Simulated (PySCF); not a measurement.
Compound: Sn(vinyl)3(OMe), C7H12OSn.
Bonds: Sn1–C2, Sn1–C7, Sn1–C12, Sn1–O17, C2–C3, C7–C8, C12–C13, O17–C18. Hydrogens: H4 on C2; H5, H6 on C3; H9 on C7; H10, H11 on C8; H14 on C12; H15, H16 on C13; H19, H20, H21 on C18.

The closed-shell ground state was solved at several levels (PySCF, density fitting, gas phase). Isolated species at its PBE0-D3(BJ)/def2-SVP geometry (one conformer only). Atoms past krypton carry effective core potentials; spin–orbit coupling is left out.

| level | basis functions | total energy (Eh) | HOMO (eV) | LUMO (eV) | gap (eV) | dipole (D) |
| --- | --- | --- | --- | --- | --- | --- |
| B3LYP/def2-SVPD | 291 | -563.2281 | -6.86 | -1.24 | 5.62 | 2.02 |
| PBE0/pcSseg-1 (def2-TZVP on Sn) | 246 | -562.9416 | -7.03 | -0.93 | 6.10 | 1.95 |

What might KT2/pcSseg-1 (def2-TZVP on Sn) (246 basis functions) give for the same quantities?

Total energy -570.5682 Eh, HOMO -5.67 eV, LUMO -1.89 eV, gap 3.78 eV, dipole 1.81 D.

Over all these levels, which gives the widest orbital gap and which the narrowest?

PBE0/pcSseg-1 (def2-TZVP on Sn) (global hybrid, 25 % exact exchange) has the widest, 6.10 eV, and KT2/pcSseg-1 (def2-TZVP on Sn) (GGA) the narrowest, 3.78 eV. The two share the basis. From the narrowest to the widest the HOMO moves by -1.36 eV and the LUMO by +0.96 eV.

How far do the dipole and the HOMO energy spread over the levels?

The dipole runs from 1.81 to 2.02 D (mean 1.93 D) and the HOMO from -7.03 to -5.67 eV.

Wall times with 21 atoms in the input: PBE0/pcSseg-1 Sn:def2-TZVP NMR shielding, 3.6 min; KT2/pcSseg-1 Sn:def2-TZVP NMR shielding, 4 min; TDDFT B3LYP/def2-SVPD, 5.5 min. They ran on one thread of Intel Xeon at 2.5 GHz. This isn't a like-for-like benchmark. The hosts were shared with other jobs, which can slow a run.
